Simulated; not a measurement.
Results of a calculation; reference values are marked as such.
Trend from Mg4+ to Ra4+: ionisation energy by Delta-SCF between NIST ground configurations, and size. Level of theory: scalar-relativistic Kohn-Sham, BLYP, spin-polarised, spherical densities, finite nucleus; open shells are filled with parallel spins first (spin-orbit coupling, left out, can overturn this in heavy ions); Fermi nuclear charge, rms radius of each element as measured or else 0.836 A^(1/3) + 0.57 fm (a radial shooting solver on a logarithmic mesh with Libxc functionals).

| species | configuration | IE (eV) | NIST (eV) | kind | -e(HOMO) (eV) | outermost | <r> outermost (bohr) |
|---|---|---|---|---|---|---|---|
| Mg4+ | [He] 2s2 2p4 | 141.08 | 141.33 | semi-emp. | 125.11 (2p) | 2s | 0.654 |
| Ca4+ | [Ne] 3s2 3p4 | 84.108 | 84.3 | semi-emp. | 75.483 (3p) | 3p | 1.17 |
| Sr4+ | [Ar] 3d10 4s2 4p4 | 70.227 | 71 | semi-emp. | 63.159 (4p) | 4p | 1.45 |
| Ba4+ | [Kr] 4d10 5s2 5p4 | 58.619 | 58 | theory | 52.815 (5p) | 5p | 1.78 |
| Ra4+ | [Hg] 6p4 | 54.286 | 53 | theory | 48.925 (6p) | 6p | 1.95 |

Reference values: NIST Atomic Spectra Database (exp. = measured, semi-emp. = semi-empirical, theory = theoretical value adopted there). Open shells are spherical and high-spin; term and fine-structure splittings are not resolved. Spin-orbit splitting is averaged out at the scalar-relativistic level.

Run times: 10 timed runs behind this took 0.11 to 0.29 s of wall time each (median 0.18 s), on one thread (processor not recorded).
